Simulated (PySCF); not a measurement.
C2H7BFNO (SMILES CCOB(N)F), singlet, geometry from GFN2-xTB; B3LYP/6-31G, IEF-PCM(water) (PySCF).

PySCF was given this input:
```python
from pyscf import gto, scf, dft, solvent

mol = gto.M(
    atom='''
B    -0.09048672    0.09287248    0.92707971
F    -1.15101970   -0.73805791    0.81347212
O     0.40477125    0.73469364   -0.14921246
C    -0.10661342    0.53440750   -1.45518173
C     0.47106871   -0.72251205   -2.09540963
H    -1.19983805    0.46491233   -1.42320218
H     0.17924422    1.42206279   -2.02859022
H     0.17296712   -1.59777882   -1.52339020
H     0.10318625   -0.82071189   -3.11319695
H     1.55684128   -0.66848531   -2.11161067
N     0.46211820    0.27511519    2.19498666
H     0.09620942   -0.17558688    3.01232805
H     1.24327172    0.87901847    2.36335583
''',
    basis='6-31g',
    verbose=4,
)

mf = dft.RKS(mol)
mf.xc = 'b3lyp'
mf = mf.PCM()
mf.with_solvent.method = 'IEF-PCM'
mf.with_solvent.eps = 78.3553
mf.kernel()
```

What the program printed (banner, timings and long lists left out):

```
PySCF version 2.14.0

[INPUT] verbose = 4
[INPUT] num. atoms = 13
[INPUT] num. electrons = 48
[INPUT] charge = 0
[INPUT] spin (= nelec alpha-beta = 2S) = 0
[INPUT] symmetry False subgroup None
[INPUT] Mole.unit = angstrom
[INPUT] Symbol           X                Y                Z      unit          X                Y                Z       unit  Magmom
[...]
nuclear repulsion = 240.100781573268
number of shells = 44
number of NR pGTOs = 160
number of NR cGTOs = 68
basis = 6-31g
ecp = {}

******** <class 'pyscf.solvent._attach_solvent.PCMRKS'> ********
method = PCMRKS
initial guess = minao
damping factor = 0
level_shift factor = 0
DIIS = <class 'pyscf.scf.diis.CDIIS'>
diis_start_cycle = 1
diis_space = 8
diis_damp = 0
SCF conv_tol = 1e-09
SCF conv_tol_grad = None
SCF max_cycles = 50
direct_scf = True
direct_scf_tol = 1e-13
XC library pyscf.dft.libxc version 7.1.2
    S. Lehtola, C. Steigemann, M. J. T. Oliveira, and M. A. L. Marques,  SoftwareX 7, 1–5 (2018)
XC functionals = b3lyp
    P. J. Stephens, F. J. Devlin, C. F. Chabalowski, and M. J. Frisch,  J. Phys. Chem. 98, 11623 (1994)
radial grids:
    Treutler-Ahlrichs [JCP 102, 346 (1995); DOI:10.1063/1.469408] (M4) radial grids

becke partition: Becke, JCP 88, 2547 (1988); DOI:10.1063/1.454033
pruning grids: <function nwchem_prune>
grids dens level: 3
symmetrized grids: False
atomic radii adjust function: <function treutler_atomic_radii_adjust>
small_rho_cutoff = 0
******** <class 'pyscf.solvent.pcm.PCM'> (In testing) ********

WARN: PCM is an experimental feature. It is still in testing.
Features and APIs may be changed in the future.

lebedev_order = 29 (302 grids per sphere)
eps = 78.3553
frozen = False
Set gradient conv threshold to 3.16228e-05
Initial guess from minao.
tot grids = 153184
PCM E_diel = -0.000453197435383308
Solvent Energy = -0.000453197435383308
init E= -335.770899318451
[...]
PCM E_diel = -0.0142624197547277
Solvent Energy = -0.0142624197547277
cycle= 1 E= -335.03862732704  delta_E= 0.732  |g|= 0.839  |ddm|= 3.25
[...]
PCM E_diel = -0.0056469177193352
Solvent Energy = -0.0056469177193352
cycle= 2 E= -334.923452755874  delta_E= 0.115  |g|= 1.17  |ddm|= 1.47
[...]
PCM E_diel = -0.00955782066083284
Solvent Energy = -0.00955782066083284
cycle= 3 E= -335.170274854357  delta_E= -0.247  |g|= 0.0983  |ddm|= 0.871
[...]
PCM E_diel = -0.00934423099002978
Solvent Energy = -0.00934423099002978
cycle= 4 E= -335.172050791913  delta_E= -0.00178  |g|= 0.0302  |ddm|= 0.0876
[...]
PCM E_diel = -0.00944142787034791
Solvent Energy = -0.00944142787034791
cycle= 5 E= -335.172216485743  delta_E= -0.000166  |g|= 0.00715  |ddm|= 0.0242
[...]
PCM E_diel = -0.00941618860835047
Solvent Energy = -0.00941618860835047
cycle= 6 E= -335.172228154298  delta_E= -1.17e-05  |g|= 0.00137  |ddm|= 0.00689
[...]
PCM E_diel = -0.00941143284739491
Solvent Energy = -0.00941143284739491
cycle= 7 E= -335.172228593453  delta_E= -4.39e-07  |g|= 0.000319  |ddm|= 0.00144
[...]
PCM E_diel = -0.00941403031534002
Solvent Energy = -0.00941403031534002
cycle= 8 E= -335.172228612235  delta_E= -1.88e-08  |g|= 0.000151  |ddm|= 0.000364
[...]
PCM E_diel = -0.00941408601756556
Solvent Energy = -0.00941408601756556
cycle= 9 E= -335.172228616706  delta_E= -4.47e-09  |g|= 1.35e-05  |ddm|= 0.000116
[...]
PCM E_diel = -0.00941402519292319
Solvent Energy = -0.00941402519292319
cycle= 10 E= -335.172228616755  delta_E= -4.84e-11  |g|= 2.57e-06  |ddm|= 1.79e-05
[...]
PCM E_diel = -0.00941403401323448
Solvent Energy = -0.00941403401323448
Extra cycle  E= -335.172228616754  delta_E= 1.14e-12  |g|= 2.93e-06  |ddm|= 4.45e-06
converged SCF energy = -335.172228616754
```
